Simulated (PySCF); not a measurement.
# Bond length, frequency and bond energy of AcBe by level of theory

State: doublet, about 0.0 electrons in the 5f shell (Mulliken). Set-up: basis Ac ANO-RCC-VDZP, Be ANO-RCC-VDZP; spin-free X2C with a Gaussian nucleus; PySCF 2.14. De refers to Ac (6d1 7s2) + Be in their high-spin ground configurations, without counterpoise correction. The functionals are run spin-unrestricted. A positive dipole means Ac(−)Be(+). Levels whose curve was spin-contaminated or gave no clean fit are not listed.

```
       Level  Re (Å)  ωe (cm⁻¹)  De (eV)  μ (D)
        ROHF   3.105        259      n/a  -0.49
    ROHF-MP2   3.043        254      n/a    n/a
ROHF-SCS-MP2   3.045        258      n/a    n/a
   ROHF-CCSD   3.062        257    0.350    n/a
ROHF-CCSD(T)   3.055        268    0.463    n/a
         M06   3.089        253     0.56  -0.85
```

**Question.** What does the triples do here, going from ROHF-CCSD to ROHF-CCSD(T)?

**Answer.** ROHF-CCSD(T) less ROHF-CCSD: -0.7 pm in Re, +4.3 % in ωe, +0.11 eV in De. Correlation nearly always deepens the well. The bond shortens, as in weak, metallic or heavy-atom bonds, where dispersion and the correlation of outer-core electrons pull the atoms together.

Correlated steps freeze 34 core orbitals. Correlated levels converge slowly with the basis: in double zeta they bind strong bonds too weakly, by up to about 1 eV, and carry superposition errors of some tenths. Spin–orbit coupling is left out, which matters for elements this heavy, above all for dissociation energies. UHF is strongly spin-contaminated for AcBe, so the ROHF reference used there is far from stable. The state is the lowest single determinant that the PBE0 search found; with open d or f shells the true ground state can be another one.

The whole job (state search and all levels along the bond) took about 15 min on 2 threads of Intel Xeon 6975P-C (shared host), peak memory 2.9 GiB.
